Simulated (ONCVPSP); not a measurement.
## Pseudopotential generation for silicon: ONCV, PBE, non-relativistic.

| Quantity | Value |
| --- | --- |
| Element | Si |
| Generator | ONCVPSP 4.0.1 |
| Type | optimised norm-conserving Vanderbilt (ONCV) |
| Functional | PBE |
| Relativity | non-relativistic |
| Frozen core | [Ne] |
| Valence charge | 4 |
| Reference configuration | 3s2 3p2 |
| Partial waves | 3s: rc 1.55 bohr, ncon 4, nbas 8, qcut 4.2 1/bohr, 2 projectors, debl 1.5 Ha; 3p: rc 2.10 bohr, ncon 4, nbas 9, qcut 3.1 1/bohr, 2 projectors, debl 3.2 Ha; d scattering state at 0.02 Ha: rc 2.30 bohr, ncon 3, nbas 7, qcut 3.6 1/bohr, 1 projector |
| Local potential | polynomial inside 1.25 bohr (lpopt 3, dvloc0 1 Ha) |
| Core correction | Teter function, fcfact 5, rcfact 1.4 |

All-electron outer shells of the reference configuration (PBE, non-relativistic, ld1.x):

```tsv
shell	level (eV)	outermost node (bohr)	outermost maximum (bohr)
2s	-138.84	0.15	0.45
2p	-95.59	–	0.39
3s	-10.77	0.72	1.80
3p	-4.09	0.72	2.17
```

Estimate the cutoffs (Ha) at which the residual kinetic energy of the hardest occupied pseudo-wave falls to 1 and 0.1 mHa per electron.

7.6 Ha and 13 Ha. The cutoffs count occupied waves only; projector 2 of the s channel, the hardest unoccupied one, needs 48 Ha at the loose tolerance.

What does a ghost test show?

No bound ghost flagged; no localised positive-energy state flagged.

Which valence shell sets the plane-wave cutoff?

3s: 8 Ha for 1 mHa per electron, against 3 Ha for 3p.

Tests: 3s2 3p1; 3s2 3p0; 3s1 3p0; 3s2 3p1.5. Which has the largest error in its energy relative to the reference configuration, and how large is it?

3s1 3p0, with +15 meV (all-electron minus pseudo) on +57.66 eV.

The ONCVPSP run behind this took 2.9 s of wall time on one thread (processor not recorded).
